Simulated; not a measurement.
Consider the formal exchange of groups at a C–O bond: `OC(O)=C[SiH3]` + `[GaH3]` → `O/[C]([GaH2])=C/[SiH3]` + H₂O.

Isolated molecules relaxed with PBE0-D4/def2-TZVP; ΔE leaves out vibrations. CBS: MP2 limit from def2 TZ/QZ plus the TZ coupled-cluster correction, frozen cores. This one scheme is used for every species. For Ga outer-core shells are correlated without core-valence functions, which leaves a few kJ/mol of doubt a bond. Scalar relativity is left out up to krypton. One conformer a species, not always the lowest.

```json
{"species": "`OC(O)=C[SiH3]`", "CCSD(T)/CBS(def2) energy (Eh)": "-519.11831"}
{"species": "`[GaH3]`", "CCSD(T)/CBS(def2) energy (Eh)": "-1925.70545"}
{"species": "`O/[C]([GaH2])=C/[SiH3]`", "CCSD(T)/CBS(def2) energy (Eh)": "-2368.45673"}
{"species": "H₂O", "CCSD(T)/CBS(def2) energy (Eh)": "-76.37941"}
```

(1) Work out ΔE.

(2) What do rigid-rotor, harmonic-oscillator terms from PBE0-D4/def2-TZVP frequencies (298.15 K, 1 bar) make of the CCSD(T)/CBS value? (Estimate.)

Largest T1 diagnostic among the species: 0.014.

## Answers

(1) ΔE = (-2368.45673) + (-76.37941) − (-519.11831) − (-1925.70545) = -0.01238 Eh = -7.8 kcal/mol.

(2) The calculation gave: ΔZPE = +0.6 kcal/mol, ΔH = -6.4 kcal/mol, ΔS = 4 J/(mol·K), ΔG = -6.7 kcal/mol. Modes under 50 cm⁻¹ make the entropy rough.

The D4 term adds −2.1 kcal/mol with B3LYP and −1.1 kcal/mol with PBE0; it sums over pairs of atoms, weighted by their polarisabilities, and B3LYP, whose exchange is more repulsive, gets the larger term. Leaving LDA and LC-ωPBE aside and taking each functional with its dispersion term where it has one, the values, not all of them listed here, spread over 6.0 kcal/mol, from BLYP-D4 to B97M-V. LDA lies +2.1 kcal/mol from PBE without D4. From BLYP to BHLYP (50 % exact exchange), in def2-TZVPP and without D4, ΔE moves by +2.9 kcal/mol.

B3LYP here is the variant with VWN-RPA as its local correlation; programs differ in this.

Wall times of runs on species here (3 to 12 atoms): BLYP-D4/def2-TZVPP single point (4 runs), 0.2 to 2.1 s each on 2 to 4 threads; LC-wPBE/def2-TZVPP single point (2 runs), 2.5 to 2.8 s each on 4 threads; PBE0-D4/def2-TZVP relaxation (4 runs), 0.8 to 52 s each on 2 to 4 threads; CCSD(T)/def2-TZVPP single point (4 runs), 0.3 s to 3.2 min each on 2 to 4 threads. They ran on Arm Neoverse V2 or Intel Xeon Platinum 8581C (where recorded). Some hosts were shared, so the times are rough. The program was a development build.
